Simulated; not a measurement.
Charge is removed step by step from the 4p level of In3+, starting from [Kr] 4d10. Level of theory: scalar-relativistic Kohn-Sham, PBEsol, spin-unpolarised, spherical densities, finite nucleus; Fermi nuclear charge, rms radius 4.6156 fm (a radial shooting solver on a logarithmic mesh with Libxc functionals). At the starting occupation the eigenvalue is -107.66 eV. Estimate the energy to remove one whole electron from this level, the eigenvalue at the end, and how far E(n) bends from a straight line.

Answer. Delta-SCF 117.28 eV; final eigenvalue -127.22 eV; the deviation from the straight line is -2.445 eV at 0.5 electron removed, the largest on the grid computed. Slater's transition state (half an electron removed) gives 117.29 eV. Integrating minus the eigenvalue over the occupation (Janak's theorem) gives 117.34 eV. In this scalar-relativistic scheme the density is built from large components alone, so the theorem holds only approximately. The mean slope of the eigenvalue, de/dn, is 19.6 eV per electron.

Time and hardware: 5 timed runs behind this needed 0.1 s of wall time each, on one thread (processor not recorded).
